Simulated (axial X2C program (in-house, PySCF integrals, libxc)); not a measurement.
# Ω levels of IBkI⁺ from open-shell CI on f8 s0

Calculated with an in-house all-electron X2C program for linear molecules (integrals from PySCF): two-component X2C with atomic mean-field Coulomb and Gaunt terms, basis I dyall-v3z, Bk dyall-v3z (cores contracted in-house). Orbitals come from Hartree–Fock averaged over the configuration Bk f8 s0; CI then distributes these electrons over the f, s shells of Bk.

I–Bk–I held linear, both bonds 2.868 Å (near the minimum of the configuration average).

Lowest levels of this model:

```json
{"Ω": "6", "energy (cm⁻¹)": "0", "g∥": "17.59", "configuration": "100% f8"}
{"Ω": "5", "energy (cm⁻¹)": "689", "g∥": "14.33", "configuration": "100% f8"}
{"Ω": "4", "energy (cm⁻¹)": "1358", "g∥": "11.09", "configuration": "100% f8"}
{"Ω": "3", "energy (cm⁻¹)": "2016", "g∥": "7.90", "configuration": "100% f8"}
{"Ω": "2", "energy (cm⁻¹)": "2633", "g∥": "4.88", "configuration": "100% f8"}
{"Ω": "1", "energy (cm⁻¹)": "3122", "g∥": "2.21", "configuration": "100% f8"}
{"Ω": "0", "energy (cm⁻¹)": "3322", "g∥": "0.00", "configuration": "100% f8"}
{"Ω": "5", "energy (cm⁻¹)": "5389", "g∥": "15.07", "configuration": "100% f8"}
{"Ω": "4", "energy (cm⁻¹)": "5410", "g∥": "10.99", "configuration": "100% f8"}
{"Ω": "3", "energy (cm⁻¹)": "5646", "g∥": "7.22", "configuration": "100% f8"}
{"Ω": "2", "energy (cm⁻¹)": "5962", "g∥": "3.63", "configuration": "100% f8"}
{"Ω": "1", "energy (cm⁻¹)": "6286", "g∥": "0.38", "configuration": "100% f8"}
{"Ω": "0", "energy (cm⁻¹)": "6521", "g∥": "0.00", "configuration": "100% f8"}
{"Ω": "0", "energy (cm⁻¹)": "6842", "g∥": "0.00", "configuration": "100% f8"}
{"Ω": "1", "energy (cm⁻¹)": "7220", "g∥": "4.96", "configuration": "100% f8"}
{"Ω": "4", "energy (cm⁻¹)": "7515", "g∥": "13.09", "configuration": "100% f8"}
{"Ω": "2", "energy (cm⁻¹)": "7704", "g∥": "7.21", "configuration": "100% f8"}
{"Ω": "3", "energy (cm⁻¹)": "7835", "g∥": "9.94", "configuration": "100% f8"}
{"Ω": "0", "energy (cm⁻¹)": "8575", "g∥": "0.00", "configuration": "100% f8"}
{"Ω": "1", "energy (cm⁻¹)": "8898", "g∥": "1.92", "configuration": "100% f8"}
{"Ω": "0", "energy (cm⁻¹)": "9205", "g∥": "0.00", "configuration": "100% f8"}
{"Ω": "2", "energy (cm⁻¹)": "9447", "g∥": "5.96", "configuration": "100% f8"}
{"Ω": "3", "energy (cm⁻¹)": "10220", "g∥": "10.02", "configuration": "100% f8"}
{"Ω": "0", "energy (cm⁻¹)": "10839", "g∥": "0.00", "configuration": "100% f8"}
{"Ω": "0", "energy (cm⁻¹)": "12740", "g∥": "0.00", "configuration": "100% f8"}
```

g∥ is the magnitude of 2⟨Lz + ge Sz⟩ for the +Ω component.

Problem. From Ω and g∥ of the lowest level, whose 2⟨Lz + ge Sz⟩ is positive, find ⟨Sz⟩ and ⟨Lz⟩ (ge = 2.0023).

Solution. Ω = ⟨Lz⟩ + ⟨Sz⟩ = 6 and ⟨Lz⟩ + ge⟨Sz⟩ = 8.795, so ⟨Sz⟩ = 2.79 and ⟨Lz⟩ = 3.21.

Occupations of the active spinors in the lowest level by ω, shell by shell in order of energy: -7/2: 0.00; -5/2: 0.96 0.04; -3/2: 0.91 0.09; -1/2: 0.81 0.19 0.00; 1/2: 0.59 0.41 0.00; 3/2: 0.44 0.56; 5/2: 1.00 1.00; 7/2: 1.00. The leading determinant has weight 0.23 among 450.

This point took 19 s on 1 thread of Arm Neoverse N1, with other jobs on the host.

Dynamic correlation is missing, so gaps between terms are too wide and other configurations may lie lower; the lowest level listed is that of this model, not necessarily the ground state. At most 4 roots were kept for each Ω > 0 (twice that for Ω = 0) within 2.2 eV of the lowest, so higher up levels can be missing between those listed; levels with Ω > 0 are doubly degenerate and listed once, Ω = 0 levels singly. States that fill the shells left empty in the average are placed too high. The molecule was held linear; bending was not examined.
